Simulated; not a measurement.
A set of 12 reactions (redistribution), with CCSD(T)/CBS values in kJ/mol:

```tsv
reaction	ΔE
`C=C(F)BS` + `OB(S)Cl` → `C=C(F)BO` + `SB(S)Cl`	5.4
`F/C=[CH]\[GeH2][F]` + `N#[C][GaH][F]` → `F/C=[CH]/[GeH3]` + `N#[C][Ga]([F])[F]`	-6.1
`NB(N)S` + `[Na][Cl]` → `NB(S)Cl` + `[NH2][Na]`	218.8
`O/C=C/[SiH3]` + `O=C([SiH3])S[SiH3]` → `O/C=C/[SiH2][SiH3]` + `O=C([SiH3])S`	66.6
`[CH3][SnH2][AlH2]` + `C[SiH2][SiH](F)Cl` → `C[SiH2][SiH]([AlH2])Cl` + `[CH3][SnH2][F]`	106.8
`[F][SnH]([F])[SiH3]` + `CNB(F)F` → `[F][Sn]([F])([F])[SiH3]` + `CNBF`	68.9
`[SiH3]O[SiH2]BS` + `O[SiH2]O[SiH2]F` → `O[SiH2][SiH2]O[SiH3]` + `F[SiH2]OBS`	25.2
`FCO[SiH2][SeH]` + `[F][Ge]([F])([Cl])[Br]` → `[F][Ge]([F])([Cl])[SeH]` + `FCO[SiH2]Br`	-22.0
`OBF` + `N[CH](O)[GeH2][F]` → `NC(O)BF` + `[OH][GeH2][F]`	96.9
`[SiH3][NH][GaH][SiH3]` + `B/C=C/[SiH3]` → `B/C=[CH]\[GaH][SiH3]` + `[SiH3]N[SiH3]`	7.8
`NB(F)[SeH]` + `[F][InH][F]` → `FB[SeH]` + `[NH2][In]([F])[F]`	107.4
`[F][GeH2][SiH2]Cl` + `N[CH](O)[GeH3]` → `N[CH](O)[GeH2][F]` + `Cl[SiH2][GeH3]`	-37.7
```

Isolated molecules relaxed with PBE0-D4/def2-TZVP; ΔE leaves out vibrations. CCSD(T)/CBS adds triple-zeta CCSD(T) − MP2 to the extrapolated MP2 energy (def2 sets, frozen cores). This one scheme is used for every species. Double bonds are as drawn, so ΔE can hold a change between cis and trans. DFT in def2-TZVPP. B3LYP here is the variant with VWN-RPA as its local correlation; programs differ in this. def2 core potentials past Kr. For Br, Ga, Ge, In, Na, Se, Sn outer-core shells are correlated without core-valence functions, which leaves a few kJ/mol of doubt a bond. Scalar relativity is left out up to krypton. Each species was taken in one conformer, which may not be the lowest.

(1) Give the mean, mean absolute and largest difference (level minus CCSD(T)/CBS, kJ/mol) for: r2SCAN-D4, PBE0-D4, B3LYP-D4, ωB97X-V, B2PLYP, PBE, r2SCAN, PBE0, B3LYP, HF/def2-TZVPP, SCS-MP2/def2-TZVPP, SCS-MP2/def2-QZVPP, HF/CBS(def2), CCSD/CBS(def2). (An estimate is asked.)

The largest T1 diagnostic in the set is 0.017, for `O=C([SiH3])S` (customary mark 0.02).

CCSD(T)/CBS is a level of theory with its own doubt, and the functionals carry their triple-zeta basis error, so these figures describe this set and don't rank the functionals.

Answers

(1) The calculation gave: 
| level | mean | mean absolute | largest |
| --- | --- | --- | --- |
| r2SCAN-D4 | 0.6 | 4.3 | 13.0 |
| PBE0-D4 | 0.2 | 5.8 | 14.2 |
| B3LYP-D4 | 0.8 | 4.0 | 11.1 |
| ωB97X-V | 0.5 | 4.3 | 10.3 |
| B2PLYP | 1.0 | 2.1 | 5.1 |
| PBE | -3.6 | 6.3 | -16.3 |
| r2SCAN | 0.7 | 4.2 | 12.7 |
| PBE0 | 0.4 | 5.4 | 13.2 |
| B3LYP | 1.2 | 4.4 | 9.1 |
| HF/def2-TZVPP | 8.5 | 9.7 | 42.4 |
| SCS-MP2/def2-TZVPP | 1.1 | 2.6 | 6.5 |
| SCS-MP2/def2-QZVPP | 0.5 | 2.2 | 7.2 |
| HF/CBS(def2) | 7.9 | 9.3 | 42.0 |
| CCSD/CBS(def2) | 1.5 | 1.7 | 6.7 |

Wall times of runs on species here (2 to 13 atoms): PBE0-D4/def2-TZVPP single point (47 runs), 0.4 to 9.5 s each on 2 to 4 threads, plus one NVIDIA H100 GPU for one of the runs; wB97X-V/def2-TZVPP single point (47 runs), 1.5 to 23 s each on 2 to 4 threads, plus one NVIDIA H100 GPU for one of the runs; MP2/def2-QZVPP single point (39 runs), 8 to 61 s each on 2 to 4 threads, plus one NVIDIA H100 GPU for one of the runs; PBE0-D4/def2-TZVP vibrational analysis (33 runs), 4.3 s to 4 min each on 2 to 4 threads, plus one NVIDIA H100 GPU for one of the runs. They ran on various AMD EPYC, Arm Neoverse and Intel Xeon processors (where recorded). Some hosts and some GPUs were shared with other jobs. The program was a development build.
